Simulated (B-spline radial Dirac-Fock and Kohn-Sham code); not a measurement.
The free francium atom: differential elastic cross section for electrons at 300 keV

Model: relativistic (Dirac) partial waves in the static field of the Dirac-Fock atom with Furness-McCarthy exchange, without polarisation or absorption potentials. Program: an atomic code on a B-spline grid.

| θ (°) | dσ/dΩ (a₀²/sr) | Sherman function |
| --- | --- | --- |
| 0 | 2860 | 0.000 |
| 1 | 102 | 0.000 |
| 2 | 15.5 | 0.000 |
| 3 | 4.48 | 0.000 |
| 5 | 0.823 | 0.000 |
| 7 | 0.256 | 0.001 |
| 10 | 0.0715 | 0.002 |
| 15 | 0.0165 | 0.005 |
| 20 | 0.00579 | 0.010 |
| 25 | 0.00259 | 0.014 |
| 30 | 0.00137 | 0.015 |
| 40 | 0.000529 | 0.007 |
| 50 | 0.000265 | -0.022 |
| 60 | 0.000154 | -0.069 |
| 70 | 9.89e-05 | -0.129 |
| 80 | 6.73e-05 | -0.199 |
| 90 | 4.78e-05 | -0.275 |
| 100 | 3.50e-05 | -0.351 |
| 110 | 2.63e-05 | -0.424 |
| 120 | 2.01e-05 | -0.485 |
| 130 | 1.58e-05 | -0.523 |
| 140 | 1.27e-05 | -0.525 |
| 150 | 1.05e-05 | -0.478 |
| 160 | 9.09e-06 | -0.370 |
| 170 | 8.28e-06 | -0.203 |
| 180 | 8.02e-06 | 0.000 |

Q: What integrated cross sections go with this distribution?

A: The total elastic cross section is 0.580 a₀², the first transport cross section 0.00119 a₀² and the second, weighted with (3/2) sin²θ, 0.00281 a₀². The mean deflection is ⟨1 − cos θ⟩ = 0.00205, and 0.025 % of the collisions scatter beyond 90°.

Values without a named source are computed, but for edge energies of neutral atoms, which are taken from tables.
